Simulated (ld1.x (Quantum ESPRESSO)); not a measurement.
# Cutoff test, terbium (Tb), TM

```json
{"Element": "terbium (Tb)", "Generator": "ld1.x (Quantum ESPRESSO) 7.5", "Type": "norm-conserving Troullier–Martins (Kleinman–Bylander form)", "Functional": "PBE", "Relativity": "scalar-relativistic", "Frozen core": "[Kr] 4d10 5s2", "Valence charge": "17", "Reference configuration": "4f9 5p6 5d0 6s2 6p0", "Partial waves": "6s (bound): rc 2.60 bohr; 5p (bound): rc 1.90 bohr; 5d (bound, empty): rc 2.40 bohr; 4f (bound): rc 0.95 bohr", "Local potential": "all-electron potential smoothed inside 0.95 bohr (lloc = -1)", "Core correction": "a·sin(br)/r model core inside 0.80 bohr"}
```

The pseudo-atom Hamiltonian at the reference potential is diagonalised in spherical Bessel functions j_l(qr) that vanish at 20 bohr, with q² up to the cutoff. All-electron valence levels (Ry): 6s -0.2723, 5p -1.8249, 6p -0.0861, 5d -0.0956, 4f -0.2226.

Q: How do the lowest levels (Ry) of each channel move with the cutoff, and are there ghosts?

A:

```json
{"cutoff (Ry)": "8", "s #1": "-8.2630", "s #2": "-0.2669", "s #3": "0.0017", "s #4": "0.1176", "p #1": "-1.7361", "p #2": "-0.0801", "p #3": "0.0498", "d #1": "-0.0632", "d #2": "0.0562", "f #1": "0.0939", "Σ f·Δε (mRy)": "3388.6"}
{"cutoff (Ry)": "18", "s #1": "-16.7666", "s #2": "-0.2719", "s #3": "0.0006", "s #4": "0.1133", "p #1": "-1.8159", "p #2": "-0.0881", "p #3": "0.0468", "d #1": "-0.0951", "d #2": "0.0511", "f #1": "0.0939", "Σ f·Δε (mRy)": "2899.6"}
{"cutoff (Ry)": "35", "s #1": "-23.2060", "s #2": "-1.9157", "s #3": "-0.2722", "s #4": "0.0013", "p #1": "-1.8247", "p #2": "-0.0886", "p #3": "0.0465", "d #1": "-0.0955", "d #2": "0.0510", "f #1": "0.0939", "Σ f·Δε (mRy)": "2846.1"}
{"cutoff (Ry)": "55", "s #1": "-26.6325", "s #2": "-3.6850", "s #3": "-0.2723", "s #4": "0.0011", "p #1": "-1.8253", "p #2": "-1.4576", "p #3": "-0.0826", "d #1": "-0.0956", "d #2": "0.0510", "f #1": "0.0938", "Σ f·Δε (mRy)": "2846.4"}
{"cutoff (Ry)": "90", "s #1": "-28.0980", "s #2": "-4.8862", "s #3": "-0.2723", "s #4": "0.0011", "p #1": "-4.6682", "p #2": "-1.8249", "p #3": "-0.0855", "d #1": "-0.0956", "d #2": "0.0510", "f #1": "0.0938", "Σ f·Δε (mRy)": "2844.4"}
{"cutoff (Ry)": "140", "s #1": "-28.3347", "s #2": "-5.2135", "s #3": "-0.2723", "s #4": "0.0011", "p #1": "-5.4187", "p #2": "-1.8249", "p #3": "-0.0858", "d #1": "-0.0956", "d #2": "0.0510", "f #1": "0.0938", "Σ f·Δε (mRy)": "2844.2"}
{"cutoff (Ry)": "230", "s #1": "-28.3490", "s #2": "-5.2423", "s #3": "-0.2723", "s #4": "0.0011", "p #1": "-5.4805", "p #2": "-1.8249", "p #3": "-0.0858", "d #1": "-0.0956", "d #2": "0.0510", "f #1": "-0.0779", "Σ f·Δε (mRy)": "1299.1"}
{"cutoff (Ry)": "400", "s #1": "-28.3491", "s #2": "-5.2426", "s #3": "-0.2723", "s #4": "0.0011", "p #1": "-5.4810", "p #2": "-1.8249", "p #3": "-0.0858", "d #1": "-0.0956", "d #2": "0.0510", "f #1": "-0.2222", "Σ f·Δε (mRy)": "0.0"}
```

Result: ghost states, extra bound levels that the all-electron valence spectrum of the same l lacks: s at -385.7 eV, p at -74.6 eV, s at -71.3 eV (a true bound ghost makes a file unfit for plane-wave use); 10 mRy is reached at over 300 Ry and 1 mRy at over 300 Ry.

Timing: the calculation behind this took 2.8 s of wall time on one thread (processor not recorded).
